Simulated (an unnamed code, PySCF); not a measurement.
Gas-phase reaction R1 + R2 → P1, each structure at its B3LYP-D3(BJ)/def2-TZVP stationary point, reached from a drawn start; harmonic modes at that level show minima.
R1: H2O (SMILES O), charge 0, multiplicity 1.
R2, CH5O2 (SMILES C[O].O) (charge 0, multiplicity 2):
```xyz
8

C     -0.7221    -0.4748    -0.8995
O     -0.7118     0.8452    -0.5496
H      0.2808    -0.9198    -0.8342
H     -1.3047    -0.9898    -0.1099
H     -1.2047    -0.6685    -1.8639
O      1.2928     0.3553     1.4395
H      0.6393     0.8020     0.8787
H      1.7306     1.0505     1.9389
```
P1, CH7O3 (SMILES C[O].O.O) (charge 0, multiplicity 2):
```xyz
11

C      0.02273    -0.71034    -1.49192
O      0.86206     0.35691    -1.46132
H      0.45539    -1.58928    -0.98742
H     -0.83330    -0.44579    -0.82388
H     -0.34884    -0.95384    -2.49321
O      1.09187     0.95709     1.27375
H      1.24819     0.80109     0.32224
H      1.83265     0.56119     1.74248
O     -1.52798    -0.01056     1.15916
H     -2.15507     0.68820     1.36881
H     -0.64780     0.34533     1.39130
```

P less R. No zero-point or thermal terms; singlets are restricted closed shells; open shells are unrestricted. One arrangement of each flexible species, with no search for the lowest. No counterpoise correction.

The values were computed with the unnamed code with Gaussian orbitals; PySCF for the D3/D4 terms. All values are computed, each at the level named.

Problem. One of these levels gives -2.53 kcal/mol for the reaction energy. Which?
A. revPBE/def2-TZVPPD
B. BHLYP/def2-TZVPPD
C. HF/aug-cc-pVQZ
D. BHLYP-D3(BJ)/def2-TZVPPD

Solution. C, HF/aug-cc-pVQZ. The others give -6.13 (revPBE/def2-TZVPPD), -6.84 (BHLYP/def2-TZVPPD), -7.97 (BHLYP-D3(BJ)/def2-TZVPPD)
